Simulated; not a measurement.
Reactions of CH₆AlNS (`NC[S][AlH2]`).

Isolated molecules relaxed with PBE0-D4/def2-TZVP; ΔE leaves out vibrations. CBS: MP2 limit from def2 TZ/QZ plus the TZ coupled-cluster correction, frozen cores. This one scheme is used for every species. Functionals use def2-TZVPP. Each species was taken in one conformer, which may not be the lowest. Close contacts that the SMILES don't draw, and that count in the energies: Al···F 2.01 Å in `CB(F)[NH][AlH2]`.

| reaction | CCSD(T)/CBS(def2) (kcal/mol) |
| --- | --- |
| `NC[S][AlH2]` + `CBS` → `CBSCN` + `[AlH2][SH]` | ? |
| `NC[S][AlH2]` + `CB(N)F` → `CB(F)[NH][AlH2]` + `NCS` | ? |
| `NC[S][AlH2]` + `C=C=C[SiH3]` → `C=C=[C]([AlH2])[SiH3]` + `NCS` | 18.1 |
| `NC[S][AlH2]` + `O[SiH](O)[SiH3]` → `O[SiH]([SiH3])[O][AlH2]` + `NCS` | -11.0 |
| `NC[S][AlH2]` + `NB(O)F` → `OB(F)[NH][AlH2]` + `NCS` | 3.2 |
| `NC[S][AlH2]` + CH₃OH → `C[O][AlH2]` + `NCS` | -4.9 |
| `NC[S][AlH2]` + `N[SiH2]S` → `N[SiH2][S][AlH2]` + `NCS` | -3.5 |

Q: Fill in the missing values. (Estimate.)

A: the program gave: `NC[S][AlH2]` + `CBS` → `CBSCN` + `[AlH2][SH]`: -5.5 kcal/mol; `NC[S][AlH2]` + `CB(N)F` → `CB(F)[NH][AlH2]` + `NCS`: +5.2 kcal/mol.

Largest T1 diagnostic: 0.013, for `O[SiH]([SiH3])[O][AlH2]`.

Wall times of runs on species here: PBE0-D4/def2-TZVP vibrational analysis (15 runs), 27 s to 3.6 min each. They ran on 2 to 4 threads of various AMD EPYC, Arm Neoverse and Intel Xeon processors (where recorded), plus one NVIDIA H100 GPU for one of the runs. Some shared hosts and GPUs; development build.
